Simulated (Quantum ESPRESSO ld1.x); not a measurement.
All-electron atom: U5+ in [Rn] 5f1. All-electron calculation, Dirac Kohn-Sham, revPBE, spin-unpolarised, spherical densities, point nucleus; open shells fill j = l - 1/2 first. Program: ld1.x of Quantum ESPRESSO 7.5.

Unscreened Slater integrals over Kohn-Sham orbitals (cm^-1). Large and small components are both included. Empty in this configuration: 5f7/2.

integral          value
F0(5f5/2,5f5/2)  158380
F2(5f5/2,5f5/2)   80228
F4(5f5/2,5f5/2)   52688
F0(5f5/2,6p3/2)  128120
F2(5f5/2,6p3/2)   58149
G2(5f5/2,6p3/2)   37054
G4(5f5/2,6p3/2)   28028
F0(5f5/2,6p1/2)  138040
G2(5f5/2,6p1/2)   48580
F0(5f5/2,6s1/2)  146060
G3(5f5/2,6s1/2)   47520
F0(5f5/2,5f7/2)  157030
F2(5f5/2,5f7/2)   79539
F4(5f5/2,5f7/2)   52225
G2(5f5/2,5f7/2)   79455
G4(5f5/2,5f7/2)   52179
G6(5f5/2,5f7/2)   38384
F0(6p3/2,6p3/2)  114140
F2(6p3/2,6p3/2)   63090
F0(6p3/2,6p1/2)  119810
G2(6p3/2,6p1/2)   62730
F0(6p3/2,6s1/2)  123970
G1(6p3/2,6s1/2)   75195
F0(6p3/2,5f7/2)  127510
F2(6p3/2,5f7/2)   58513
G2(6p3/2,5f7/2)   38156
G4(6p3/2,5f7/2)   28726
F0(6p1/2,6p1/2)  126960
F0(6p1/2,6s1/2)  132320
G1(6p1/2,6s1/2)   91480
F0(6p1/2,5f7/2)  137260
G4(6p1/2,5f7/2)   36291
F0(6s1/2,6s1/2)  138690
F0(6s1/2,5f7/2)  145110
G3(6s1/2,5f7/2)   48140
F0(5f7/2,5f7/2)  155710
F2(5f7/2,5f7/2)   78903
F4(5f7/2,5f7/2)   51808
F6(5f7/2,5f7/2)   38107

Timing: the run behind this needed 0.85 s of wall time on one thread (processor not recorded).
